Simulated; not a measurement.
Pa XXII, 70 electrons, occupied as [Xe] 4f14 5d2. Calculated with a radial shooting solver on a logarithmic mesh with Libxc functionals: non-relativistic Kohn-Sham, TPSS, spin-polarised, spherical densities, point nucleus; open shells are filled with parallel spins first (spin-orbit coupling, left out, can overturn this in heavy ions); meta-GGA in the generalised Kohn-Sham scheme; relativity is left out, which matters for an element this heavy.

Unscreened Slater integrals over Kohn-Sham orbitals (hartree). They are taken over the spin-up orbitals.

| integral | value |
|---|---|
| F0(5d,5d) | 1.1307 |
| F2(5d,5d) | 0.60584 |
| F4(5d,5d) | 0.41942 |
| F0(5d,5p) | 1.1626 |
| F2(5d,5p) | 0.62463 |
| G1(5d,5p) | 0.79200 |
| G3(5d,5p) | 0.50734 |
| F0(5d,5s) | 1.1772 |
| G2(5d,5s) | 0.61789 |
| F0(5d,4f) | 1.4132 |
| F2(5d,4f) | 0.41372 |
| F4(5d,4f) | 0.20749 |
| G1(5d,4f) | 0.11883 |
| G3(5d,4f) | 0.12706 |
| G5(5d,4f) | 0.10723 |
| F0(5p,5p) | 1.1987 |
| F2(5p,5p) | 0.65182 |
| F0(5p,5s) | 1.2151 |
| G1(5p,5s) | 0.84693 |
| F0(5p,4f) | 1.4777 |
| F2(5p,4f) | 0.45686 |
| G2(5p,4f) | 0.13250 |
| G4(5p,4f) | 0.12526 |
| F0(5s,5s) | 1.2324 |
| F0(5s,4f) | 1.5097 |
| G3(5s,4f) | 0.13637 |
| F0(4f,4f) | 2.5861 |
| F2(4f,4f) | 1.3429 |
| F4(4f,4f) | 0.86939 |
| F6(4f,4f) | 0.63377 |

Derived for the open shells (J is the average intra-shell exchange parameter used in DFT+U). 5d: Racah B = F2/49 - 5 F4/441 = 0.007609 hartree, C = 35 F4/441 = 0.03329 hartree, C/B = 4.37, F4/F2 = 0.692, J = (F2 + F4)/14 = 0.07323 hartree.

The calculation behind this needed 0.29 s of wall time on one thread (processor not recorded).
